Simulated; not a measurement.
C₂H₅O, charge -1, singlet, geometry from GFN2-xTB (a state made from the parent by changing its charge) (a gas-phase anion, which may not be bound at this level); CASSCF(6,6)/def2-SVP.

Input for the program:
Input:
```yaml
crystal:
  periodic: [false, false, false]
  atoms:
    - {symbol: C, position_ang: [1.17710410, -0.15828867, 0.24383326]}
    - {symbol: C, position_ang: [-0.39054335, -0.30979205, 0.14263618]}
    - {symbol: O, position_ang: [-1.01311098, 0.62064658, -0.50873183]}
    - {symbol: H, position_ang: [1.61939186, -0.98446965, 0.80848970]}
    - {symbol: H, position_ang: [1.60714519, -0.14050102, -0.75743080]}
    - {symbol: H, position_ang: [1.42147378, 0.78198549, 0.73774563]}
    - {symbol: H, position_ang: [-0.72641779, -0.43399040, 1.24753540]}
    - {symbol: H, position_ang: [-0.53606965, -1.37971273, -0.28530191]}
basis:
  gaussian:
    orbitals: def2-SVP
hamiltonian:
  xc: hf
total_charge: -1
magnetization: {spin_polarized: false}
correlation: {active_space: {window: {electrons: 6, orbitals: 6}}}
```

Output, abridged:

```
Functional definition: HF
683 factors; integrals over basis functions are off by at most 1.3e-3 eV
mean field evaluation 1: about -4170.0827 eV, gradient 2.8e1 eV
mean field evaluation 2: about -4170.0860 eV, gradient 2.8e1 eV
mean field evaluation 4: about -4171.9306 eV, gradient 3.5e0 eV
mean field evaluation 8: about -4171.9622 eV, gradient 9.4e-5 eV
mean field -4171.96219607 eV, -153.3167828480 hartree, gradient 2.3e-6 eV, S^2 0.000000; 0 other end points of the search recorded, 0 dependent functions left out
reference -4171.96219607 eV, -153.3167828480 hartree; 13, 13 occupied and 54, 54 virtual orbitals, 683 factors
state -4174.39274211 eV, -153.4061037674 hartree
2 active orbitals were swapped for others, from the solution at -4173.71368965 eV, -153.3811490498 hartree to that at -4174.39274211 eV, -153.4061037674 hartree; typed "places" are swapped only where nearly empty or full, and so, without "given_window_search", are "orbital_numbers", "shells" and a window whose orbitals a file names under [Active]
Total energy: -4174.39274211 eV, -153.4061037674 hartree
```
